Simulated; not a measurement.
Results of a calculation; reference values are marked as such.
Np XXI, configuration [Xe] 4f14 5d5. Level of theory: non-relativistic Kohn-Sham, LDA (Slater exchange, Perdew-Wang correlation), spin-unpolarised, spherical densities, point nucleus; relativity is left out, which matters for an element this heavy (a radial shooting solver on a logarithmic mesh with Libxc functionals).

Radial electron density D(r) = 4 pi r^2 rho(r):

```
   r/bohr * D(r) (the largest magnitude, 169, reaches the edge; | marks zero)
 0.002346 |       *
 0.003055 |            *
 0.003977 |                 *
 0.005221 |                        *
 0.006798 |                              *
 0.008923 |                                    *
  0.01162 |                                      *
  0.01513 |                                     *
  0.01986 |                                   *
  0.02586 |                                     *
  0.03394 |                                              *
   0.0442 |                                                      *
  0.05755 |                                                      *
  0.07554 |                                                *
  0.09836 |                                                 *
   0.1291 |                                                      *
   0.1681 |                                            *
   0.2189 |                                   *
   0.2873 |                                       *
   0.3741 |                                *
   0.4911 |               *
   0.6395 |          *
   0.8327 |      *
    1.093 | *
    1.423 *
    1.868 *
    2.432 *
```

D(r) has 4 maxima, at r = 0.0122, 0.0502, 0.125, 0.299 bohr, and minima at 0.0207, 0.0831, 0.219 bohr, inside which lie 1.90, 11.45, 30.88 electrons.

The run behind this took 0.1 s on one thread (processor not recorded).
